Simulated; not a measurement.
`[F][In]([F])[SH]` + `CCO` → `CC[O][In]([F])[F]` + H₂S  (ligand exchange at the In–S bond)

Gas-phase electronic energies from the program, PBE0-D4/def2-TZVP geometries. CCSD(T)/CBS is the MP2 limit (def2-TZVPP, def2-QZVPP) plus CCSD(T) − MP2 in def2-TZVPP, frozen cores. This one scheme is used for every species. Functionals use def2-TZVPP. Elements past krypton have def2 core potentials. For In outer-core shells are correlated without core-valence functions, which leaves a few kJ/mol of doubt a bond. Each species was taken in one conformer, which may not be the lowest.

`[F][In]([F])[SH]`:

Cartesian coordinates in Å:
```
F -1.558 -1.095 -0.795
In -0.415 0.351 -0.210
F -1.180 2.079 -0.596
S 1.648 0.000 0.839
H 1.505 -1.336 0.762
```

`CCO`:

```xyz
9

C    -0.442    0.327    0.729
C     0.101    0.081   -0.662
O     1.290   -0.684   -0.659
H    -1.332    0.962    0.691
H     0.308    0.818    1.353
H    -0.728   -0.612    1.212
H     0.365    1.028   -1.139
H    -0.666   -0.394   -1.290
H     1.104   -1.526   -0.236
```

`CC[O][In]([F])[F]`:

Z-matrix (Å, degrees):
```
C
C 1 1.511
H 1 1.097 2 111.0
H 1 1.093 2 110.6 3 -121.2
H 1 1.093 2 111.0 3 118.8
O 2 1.416 1 113.3 3 64.3
H 2 1.098 1 110.0 3 -60.1
H 2 1.096 1 109.9 3 -177.8
In 6 1.956 2 120.7 1 -49.8
F 9 1.939 6 123.9 2 -9.3
F 9 1.926 6 122.3 2 172.5
```

H₂S:

Cartesian coordinates in Å:
```
S -0.061 -0.205 0.581
H -0.525 -0.624 -0.605
H 0.585 0.830 0.024
```

| level | ΔE (kcal/mol) |
| --- | --- |
| PBE | 18.2 |
| r2SCANh | 18.5 |
| HF/def2-TZVPP | 20.6 |
| CCSD/CBS(def2) | 17.1 |

(1) What does CCSD(T)/CBS give? (Best estimate.)

(2) What do rigid-rotor, harmonic-oscillator terms from PBE0-D4/def2-TZVP frequencies (298.15 K, 1 bar) make of the CCSD(T)/CBS value? (An estimate is asked.)

Largest T1 diagnostic among the species: 0.017.

Results:

(1) The calculation gave: +16.3 kcal/mol. The listed levels differ from it by 1.9, 2.2, 4.3, 0.8 kcal/mol.

(2) The program gave: ΔZPE = -2.8 kcal/mol, ΔH = +14.2 kcal/mol, ΔS = -8 J/(mol·K), ΔG = +14.7 kcal/mol. Modes under 50 cm⁻¹ make the entropy rough.

In def2-TZVPP, CCSD(T) changes the Hartree–Fock value by −4.0 kcal/mol (the triples alone add −0.7 kcal/mol) and MP2 changes it by −3.5 kcal/mol. From PBE to PBE0 (25 % exact exchange), in def2-TZVPP and without D4, ΔE moves by +1.8 kcal/mol.

CCSD(T)/CBS has its own doubt, a few kJ/mol and more with outer-core shells, so smaller differences from it don't rank the levels.

Wall times of runs on species here (3 to 11 atoms): PBE0-D4/def2-TZVPP single point (4 runs), 0.25 to 4 s each on 2 to 4 threads; CCSD(T)/def2-QZVPP single point, 8 s on 2 threads; PBE0-D4/def2-TZVP relaxation (4 runs), 0.6 to 71 s each on 2 to 4 threads; MP2/def2-QZVPP single point (3 runs), 4.8 to 26 s each on 2 to 4 threads; CCSD(T)/def2-TZVPP single point (4 runs), 0.3 s to 9.4 min each on 2 to 4 threads; PBE0-D4/def2-TZVP vibrational analysis (4 runs), 2.9 s to 3.6 min each on 2 to 4 threads. The processor was Arm Neoverse V2 (where recorded). Some hosts were shared, so the times are rough. The program was a development build.
